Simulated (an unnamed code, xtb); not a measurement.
System: MnH, charge 0, multiplicity 7. The spin state was set by rule; other spins were not relaxed. SMILES: [MnH]

Atoms: Mn1, H2. Bonds: Mn1-H2.

Optimised bond lengths (Å) and angles (degrees) at several levels: GFN-FF with xtb; SVWN5/def2-TZVP with the unnamed code; r2SCAN/def2-TZVP with the unnamed code; PBE0/def2-TZVP with the unnamed code; MP2/def2-TZVP with the unnamed code.

```json
[
 {"coordinate": "Mn1-H2", "GFN-FF": "1.533", "SVWN5/def2-TZVP": "1.708", "r2SCAN/def2-TZVP": "1.720", "PBE0/def2-TZVP": "___", "MP2/def2-TZVP": "1.743"}
]
```

### Question
Some entries are withheld; supply them.

### Answer

- Mn1-H2, PBE0/def2-TZVP: 1.733
